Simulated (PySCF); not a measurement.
Computed structure and properties of Nd(CN)3

System: Nd(CN)3 (singlet in the valence; each metal's 4f electrons, 3 of them, lie in its core potential, out of spins and levels); start: template (D3h). Method: PySCF 2.14.0, RKS r2SCAN, Nd lcecp-1-SVP with ECP49, C def2-SVP, N def2-SVP; non-relativistic Hamiltonian with scalar-relativistic core potentials where named; density fitting; no spin-orbit coupling.

Input of the relaxation:

```python
mol = gto.M(atom='''
Nd    -0.00000    -0.00000     0.00000
C      2.51036     0.00004    -0.00000
N      3.68039     0.00005    -0.00000
C     -1.25521     2.17402     0.00000
N     -1.84024     3.18728     0.00000
C     -1.25515    -2.17405    -0.00000
N     -1.84015    -3.18734    -0.00000''',
    basis={'Nd': 'lcecp-1-SVP', 'C': 'def2-SVP', 'N': 'def2-SVP'},
    ecp={'Nd': 'lcecp-1-SVP'},
    charge=0, spin=0)
mf = dft.RKS(mol, xc='R2SCAN')
mf.grids.atom_grid = (50, 194)  # f atoms: unpruned, at least (60, 302)
mf = mf.density_fit()  # fitting sets: Nd AutoAux, C def2-universal-JKFIT, N def2-universal-JKFIT
mf.conv_tol = 1e-08; mf.max_cycle = 55
mf.kernel(dm0)  # dm0: converged density of the start geometry
# quasi-Newton relaxation in Cartesian coordinates to a largest gradient under 0.00045 Eh/bohr, steps kept in the point group
```

Run from Python with OMP_NUM_THREADS=2; the lines above give its settings. Where DIIS fails, smearing, a level shift and second-order steps follow.
It took 28 s on 2 threads of Arm Neoverse V2 (shared host), from the converged density of the start.

Course of the relaxation:

```tsv
step	energy above end (eV)	largest force component within the symmetry (eV/Å)
0	0.1287	1.094
1	0.0460	0.556
2	0.0062	0.532
3	0.0000	0.050
4	0.0000	0.003
```

Relaxed geometry (D3h):

```xyz
7

Nd    0.0000    0.0000    0.0000
C     2.4171    0.0000    0.0000
N     3.5893    0.0001    0.0000
C    -1.2086    2.0933    0.0000
N    -1.7947    3.1084    0.0000
C    -1.2085   -2.0933    0.0000
N    -1.7946   -3.1084    0.0000
```

```json
{"contact": "Nd1–C2 (CN)", "Å": "2.417"}
{"contact": "Nd1–C4 (CN)", "Å": "2.417"}
{"contact": "Nd1–C6 (CN)", "Å": "2.417"}
```

On the finer grid (75, 302):

| Quantity | Value |
| --- | --- |
| HOMO | -8.45 eV |
| LUMO | -4.12 eV |
| Dipole about the centre of mass | 0.00 D |
| Set of Mulliken populations of Nd1 outside the core potential | s 2.22, p 6.16, d 1.17, f 0.04 |
| D3(BJ) dispersion energy (not in the energies) | -0.048 eV |

```json
{"atom": "Nd1", "Mulliken (e)": "1.41", "Löwdin (e)": "0.87", "spin (e)": "0.00"}
{"atom": "C2", "Mulliken (e)": "-0.40", "Löwdin (e)": "-0.26", "spin (e)": "0.00"}
{"atom": "N3", "Mulliken (e)": "-0.07", "Löwdin (e)": "-0.03", "spin (e)": "0.00"}
{"atom": "C4", "Mulliken (e)": "-0.40", "Löwdin (e)": "-0.26", "spin (e)": "0.00"}
{"atom": "N5", "Mulliken (e)": "-0.07", "Löwdin (e)": "-0.03", "spin (e)": "0.00"}
{"atom": "C6", "Mulliken (e)": "-0.40", "Löwdin (e)": "-0.26", "spin (e)": "0.00"}
{"atom": "N7", "Mulliken (e)": "-0.07", "Löwdin (e)": "-0.03", "spin (e)": "0.00"}
```

The 4f levels lie in the core potential and are missing. Their spin isn't counted.

No frequency check is given for this geometry.

Taking off one CN (charge -1, singlet; the rest: singlet) in vacuum, both parts rigid, costs 8.55 eV; the small basis without counterpoise inflates it. Most of it is the attraction of opposite charges; other ways to part are cheaper, and one spin state was tried for the rest.

Rigid scan of CN along the line from its metal:

| distance to C2 (Å) | energy (eV) |
| --- | --- |
| 2.12 | 0.639 |
| 2.22 | 0.251 |
| 2.32 | 0.056 |
| 2.42 | 0.000 |
| 2.52 | 0.044 |
| 2.62 | 0.159 |
| 2.82 | 0.517 |
| 3.12 | 1.183 |
| 3.52 | 2.058 |
| 4.02 | 2.951 |

One start shape was tried, so this needn't be the lowest isomer.

An lcecp potential fixes the number of 4f electrons, so in runs with it no electron can move into or out of that shell.
